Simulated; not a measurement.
Valence configurations of Sg2+ (all share [Rn]). All-electron calculation, Dirac Kohn-Sham, PBE, spin-unpolarised, spherical densities, point nucleus; open shells are shared between the two j in proportion to 2j + 1. Program: a radial shooting solver on a logarithmic mesh with Libxc functionals. Order these by energy: 5f14 6d2 7s1 7p1; 5f13 6d4 7s1; 5f13 6d3 7s1 7p1; 5f14 6d2 7p2; 5f14 6d3 7s1; 5f14 6d1 7s1 7p2; 5f13 6d3 7s2; 5f14 6d4; 5f14 6d3 7p1; 5f12.5 6d3 7s1.5 7p1.

Answer. From the lowest, in eV above it: 5f14 6d3 7s1 0.000; 5f14 6d4 1.874; 5f14 6d2 7s1 7p1 7.160; 5f14 6d3 7p1 8.354; 5f14 6d1 7s1 7p2 15.569; 5f14 6d2 7p2 16.034; 5f13 6d3 7s2 28.525; 5f13 6d4 7s1 29.284; 5f13 6d3 7s1 7p1 37.578; 5f12.5 6d3 7s1.5 7p1 54.600. NIST lists [Rn] 5f14 6d3 7s1 as the ground configuration; this level of theory agrees among the configurations tried. The energies are those of spherical spin-averaged densities, not of single terms.

Timing: 10 timed runs behind this took 0.3 to 0.35 s of wall time each (median 0.33 s), on one thread (processor not recorded).
